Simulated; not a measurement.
## Worked example: the barrier

An elementary step of C2H11NSi, singlet (CH₇NSi ([CH3][NH][SiH3]) + CH₄ → CH₆Si ([CH3][SiH3]) + CH₅N ([CH3][NH2]); bonds formed: Si1–C8, N2–H7; bonds broken: Si1–N2, H7–C8). “Start” is the structure reached by relaxing down from the saddle towards the reactants; PBE0-D4/def2-TZVP structures. The saddle:

| atom | x (Å) | y (Å) | z (Å) |
| --- | --- | --- | --- |
| Si1 | -0.9850 | -0.0508 | 0.8383 |
| N2 | -0.0513 | -0.7544 | -0.6169 |
| C3 | -0.2847 | -0.1142 | -1.9095 |
| H4 | -1.1984 | 1.4163 | 0.8241 |
| H5 | -2.3387 | -0.5393 | 0.3466 |
| H6 | -0.8629 | -0.7897 | 2.1179 |
| H7 | 0.8033 | -0.3030 | 0.0412 |
| C8 | 1.2834 | 0.5440 | 1.2673 |
| H9 | -0.0986 | -1.7673 | -0.6734 |
| H10 | -1.3314 | -0.1993 | -2.2107 |
| H11 | -0.0345 | 0.9451 | -1.8199 |
| H12 | 0.3487 | -0.5545 | -2.6808 |
| H13 | 2.0363 | -0.1846 | 1.5976 |
| H14 | 0.9106 | 1.0233 | 2.1767 |
| H15 | 1.8034 | 1.3284 | 0.7015 |

Computed with an electronic-structure code (basis: def2-TZVPP and def2-QZVPP); correlated methods freeze the cores.

Energies in eV:

| quantity | saddle | start |
| --- | --- | --- |
| Hartree–Fock, triple zeta (X = 3) | -11577.67125 | -11581.13247 |
| Hartree–Fock, quadruple zeta (X = 4) | -11578.10962 | -11581.58120 |
| MP2 correlation, X = 3 | -20.56340 | -19.70985 |
| MP2 correlation, X = 4 | -21.87744 | -21.01212 |
| CCSD(T) correlation, X = 3 | -22.90871 | -22.11404 |

Task: Work out the barrier at the basis limit: extrapolate Hartree–Fock as E(X) = E∞ + A exp(−7.88 √X) and the MP2 correlation as E(X) = E∞ + B X^−2.97 (the exponents that Neese and Valeev fitted for def2-TZVPP and QZVPP), then add CCSD(T) − MP2 in triple zeta.

Result: Each step is linear, so take the differences first (saddle − start): Hartree–Fock 3.46122 (X = 3) and 3.47158 (X = 4); MP2 correlation -0.85355 and -0.86532; CCSD(T) correlation -0.79467.
Two points give E∞ = E(4) + w [E(4) − E(3)], with w = 1/(exp(7.88 (2 − √3)) − 1) = 0.1377 for Hartree–Fock and w = 1/((4/3)^2.97 − 1) = 0.7407 for the correlation.
Hartree–Fock: 3.47158 + 0.1377 × 0.01036 = 3.4730 eV.
MP2 correlation: -0.86532 + 0.7407 × (-0.01177) = -0.8740 eV.
CCSD(T) − MP2: -0.79467 − (-0.85355) = 0.0589 eV.
Sum: 3.4730 + (-0.8740) + 0.0589 = 2.6579 eV, or 61.29 kcal/mol. Plain CCSD(T) in triple zeta gives 2.6665 eV, so the larger basis shifts the result by -0.0086 eV.

No T1 diagnostic of these runs exceeds 0.011.

Labels in which every atom is bracketed show which atoms are joined, not bond orders.

For scale, one of the runs: CCSD(T)/def2-TZVPP, 289 basis functions, launched by `dft run in.yaml --threads 8 --pin off --events-out ev --progress --plain --max-ram 19148MiB`. Hardware: 8 CPU threads of an Arm Neoverse V2, shared host. Wall time 93 s; peak host memory 9 GiB.
